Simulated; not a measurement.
Species: Tb4+. Configuration: [Xe] 4f7. Calculated with a radial shooting solver on a logarithmic mesh with Libxc functionals: scalar-relativistic Kohn-Sham, LDA (Slater exchange, Perdew-Zunger correlation), spin-polarised, spherical densities, finite nucleus; open shells are filled with parallel spins first (spin-orbit coupling, left out, can overturn this in heavy ions); Fermi nuclear charge, rms radius 5.06 fm.

Unscreened Slater integrals over Kohn-Sham orbitals (eV). They are taken over the spin-up orbitals.

F0(4f,4f): 32.503
F2(4f,4f): 15.569
F4(4f,4f): 9.7903
F6(4f,4f): 7.0495
F0(4f,5p): 20.465
F2(4f,5p): 7.0618
G2(4f,5p): 3.4414
G4(4f,5p): 2.7273
F0(4f,5s): 22.672
G3(4f,5s): 4.0563
F0(4f,4d): 35.563
F2(4f,4d): 17.164
F4(4f,4d): 10.981
G1(4f,4d): 20.161
G3(4f,4d): 12.712
G5(4f,4d): 9.0016
F0(5p,5p): 17.024
F2(5p,5p): 9.2230
F0(5p,5s): 18.061
G1(5p,5s): 12.162
F0(5p,4d): 21.213
F2(5p,4d): 6.1076
G1(5p,4d): 1.7074
G3(5p,4d): 1.6761
F0(5s,5s): 19.384
F0(5s,4d): 23.682
G2(5s,4d): 2.5337
F0(4d,4d): 39.637
F2(4d,4d): 20.143
F4(4d,4d): 13.483

Derived for the open shells (J is the average intra-shell exchange parameter used in DFT+U). 4f: F4/F2 = 0.629, F6/F2 = 0.453, J = (286 F2 + 195 F4 + 250 F6)/6435 = 1.262 eV.

The calculation behind this took 0.33 s (wall time) on one thread (processor not recorded).
